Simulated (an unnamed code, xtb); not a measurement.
# CH3CuOS: which of two structures lies lower

We compare X, a singlet given by its coordinates, with Y, `OC[S][Cu]`, a singlet. Both are isolated molecules in the gas phase, relaxed with B3LYP-D3(BJ)/def2-SVP; the shapes shown needn't be the lowest conformers.

X (Å):

```csv
atom,x (Å),y (Å),z (Å)
C,-3.7058,-0.1780,0.0596
Cu,-1.8050,-0.1474,1.0407
O,-3.6416,-0.7183,1.1869
S,0.2520,0.4245,0.9206
H,0.0428,1.6265,1.5136
H,-4.0475,0.8722,-0.0591
H,-3.5960,-0.7716,-0.8727
```

Close contacts (Å): C1–Cu2 2.14, C1–O3 1.25, Cu2–O3 1.93, Cu2–S4 2.14, C1–H6 1.11, C1–H7 1.11, S4–H5 1.36.

Y (Å):

```xyz
7

C    -2.2702    1.5368    0.5707
Cu   -4.6060   -0.0919    0.0855
O    -2.1874    1.1629   -0.7884
S    -3.1308    0.2886    1.6147
H    -1.2701    1.6806    1.0226
H    -2.7975    2.5012    0.5961
H    -1.7955    0.2767   -0.7997
```

Problem. Estimate which is lower in electronic energy at CCSD(T)/def2-TZVP, and by roughly how much.

Solution. The CCSD(T)/def2-TZVP calculation puts structure X lower, by 6.4 kcal/mol.

The same difference at several levels:

```csv
level,geometry,E(Y) − E(X) (kcal/mol),departure from the last row (kcal/mol),"job, with rough time for the two"
B3LYP-D3(BJ)/def2-SVP,B3LYP-D3(BJ)/def2-SVP,+10.6,+4.2,"optimisation, 31 s"
HF/def2-TZVP,B3LYP-D3(BJ)/def2-SVP,−7.1,−13.6,part of the CCSD(T) run
MP2/def2-TZVP,B3LYP-D3(BJ)/def2-SVP,+10.5,+4.0,part of the CCSD(T) run
CCSD(T)/def2-TZVP,B3LYP-D3(BJ)/def2-SVP,+6.4,,"single point, 60 s"
```

HF/def2-TZVP puts the two in the other order. The largest departure from CCSD(T)/def2-TZVP is that of HF/def2-TZVP, 13.6 kcal/mol. Levels run at GFN2-xTB geometries aren't shown.

With harmonic frequencies from B3LYP-D3(BJ)/def2-SVP (ideal gas, rigid rotor, one conformer each, 298.15 K, 1 atm): on the last row, ΔE + ΔZPE = +10.4, ΔH = +9.8, ΔG = +10.6 kcal/mol.

The T1 diagnostic of structures X and Y is large, so the coupled-cluster value is less sure. The correlated steps freeze 12 core orbitals; the last core shell of Cu is correlated, in a basis made for valence electrons. Programs: unnamed code; the last row on 2 threads of Intel(R) Xeon(R) 6975P-C (Granite Rapids) on a shared host.
